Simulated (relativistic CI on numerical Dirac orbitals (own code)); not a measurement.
**One change at a time: Ts93+**

Base calculation: Dirac-Coulomb-Breit CI, separate exchange-only KLI orbitals for each configuration, model QED (radiative potential, 1s self-energy scaled to tabulated hydrogen-like ionisation energies up to Z = 110 and extrapolated), unscaled Slater integrals.

Configurations in the expansion (outside the closed core [Ne]): 3s²3p⁶3d⁶, 3s²3p⁵3d⁷, 3s²3p⁴3d⁸, 3s3p⁶3d⁷, 3p⁶3d⁸, 3s²3p⁶3d⁵4s, 3s3p⁵3d⁸, 3s²3p⁶3d⁵4p, 3s²3p⁶3d⁵4d, 3s²3p⁴3d⁷4s, 3s²3p⁵3d⁶4s, 3s²3p⁶3d⁴4s², 3s²3p⁶3d⁵4f, 3s²3p⁴3d⁷4p, 3s²3p⁶3d⁴4s4p, 3s²3p⁵3d⁶4p, 3s²3p⁴3d⁷4d, 3s²3p⁵3d⁵4s², 3s²3p⁶3d⁵5s, 3s²3p⁵3d⁶4d, 3s²3p⁶3d⁵5d, 3s²3p⁶3d⁵6s, 3p⁶3d⁷4p. Levels of other configurations are missing.

Variants: (1) Breit term removed; (2) one mean potential for all configurations. Shifts of the energy above 3s²3p⁶3d⁶ ³F4, in eV, for the lowest level and the first level of each name with at least 55 % of one term (blank where a level changes its place among those of its configuration and J or its character, or is not in the variant):

```csv
Level,Base,Δ(1),Δ(2)
3s²3p⁶3d⁶ ³F4,0.00,0.00,0.00
3s²3p⁶3d⁶ ³P0,57.57,-7.97,-0.01
3s²3p⁶3d⁶ ³H6,598.07,+18.65,-0.01
3s²3p⁶3d⁶ ³G5,600.77,+14.54,-0.01
3s²3p⁶3d⁶ ³F3,650.82,+7.10,-0.02
3s²3p⁶3d⁶ ³P1,652.86,+2.82,-0.02
3s²3p⁶3d⁶ ⁵D2,1191.78,+13.87,-0.03
3s²3p⁶3d⁶ ⁵D0,1196.41,+11.91,-0.03
3s²3p⁶3d⁶ ³H5,1202.54,+23.74,-0.03
3s²3p⁶3d⁶ ¹I6,1204.37,+28.85,-0.02
3s²3p⁵3d⁷ ³P°0,1216.81,+9.38,-1.44
3s²3p⁵3d⁷ ³F°4,1245.73,+10.54,-1.44
3s²3p⁶3d⁶ ¹S0,1326.57,+9.53,-0.04
3s²3p⁵3d⁷ ⁵G°5,1795.87,+24.06,-1.43
3s²3p⁵3d⁷ ³I°7,1822.50,+33.83,-1.43
3s²3p⁵3d⁷ ³H°6,1849.60,+31.31,-1.43
```

At this charge energies of transitions that change n are usually good to better than 1 %, and those within a shell (Δn = 0) to a few per cent.

Ionisation energy from the two ground configurations alone: base 14618.9 eV; Breit term removed 14630.6 eV.

LS names give the leading component of a level, which can be under half, so a name can repeat, a term be missing and a line seem to break the LS rules.

Timing: 3 timed runs behind this took 12 to 15 s of wall time each, on one thread (processor not recorded).
